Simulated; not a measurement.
Consider the formal hydrolysis of a C–Al bond: `O/[C]([AlH2])=C\Cl` + H₂O → `OC(O)=CCl` + `[AlH3]`.

Isolated molecules relaxed with PBE0-D4/def2-TZVP; ΔE leaves out vibrations. CCSD(T)/CBS adds triple-zeta CCSD(T) − MP2 to the extrapolated MP2 energy (def2 sets, frozen cores). This one scheme is used for every species. Functionals use def2-TZVPP. B3LYP here is the variant with VWN-RPA as its local correlation; programs differ in this. Each species was taken in one conformer, which may not be the lowest.

```tsv
level	ΔE (kcal/mol)	difference from CCSD(T)/CBS
PBE-D4	15.3	-2.5
PBE0-D4	14.2	-3.6
ωB97X-V	12.6	-5.2
ωB97M-V	14.0	-3.8
r2SCAN	14.5	-3.3
PBE0	13.6	-4.2
B3LYP	14.1	-3.7
MP2/def2-TZVPP	17.9	0.1
SCS-MP2/def2-TZVPP	16.4	-1.4
CCSD/def2-TZVPP	15.4	-2.4
CCSD(T)/def2-TZVPP	16.3	-1.5
HF/def2-QZVPP	10.3	-7.5
MP2/def2-QZVPP	18.8	1.0
SCS-MP2/def2-QZVPP	17.3	-0.5
HF/CBS(def2)	10.3	-7.5
MP2/CBS(def2)	19.4	1.6
CCSD(T)/CBS	17.8	0
```

Largest T1 diagnostic among the species: 0.013.

From PBE to PBE0 (25 % exact exchange), in def2-TZVPP and without D4, ΔE moves by −1.1 kcal/mol. In def2-TZVPP, CCSD(T) changes the Hartree–Fock value by +6.2 kcal/mol (the triples alone add +0.9 kcal/mol) and MP2 changes it by +7.8 kcal/mol.

CCSD(T)/CBS has its own doubt, a few kJ/mol and more with outer-core shells, so smaller differences from it don't rank the levels.

Wall times of runs on species here (3 to 9 atoms): B97M-V/def2-TZVPP single point (3 runs), 0.55 to 10 s each on 2 threads; CCSD(T)/def2-TZVPP single point (4 runs), 0.3 s to 2.1 min each on 2 to 4 threads. The processor was Arm Neoverse V2 (where recorded). Some hosts were shared with other jobs. The program was a development build.
